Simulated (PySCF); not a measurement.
Correlation energy of Cd+ (cadmium, charge +1)

[Kr] 4d10 5p1, 2P determinant (an excited configuration). Computed with PySCF 2.14 in def2-TZVPPD with the def2 core potential (28 electrons) (6s4p3d2f1g, 56 functions), with a scalar-relativistic core potential. Frozen: 4s2 4p6; 11 electrons correlated.

```csv
level,correlation energy (mhartree)
CCSD,-350.60
(T),-9.59
CCSD(T),-360.19
```

Diagnostics: T1 = 0.011, D1 = 0.0515, largest double amplitude 0.027.

Is a single reference adequate?

Yes, within this model without spin-orbit coupling: T1 lies below 0.03 and no double amplitude reaches 0.07.
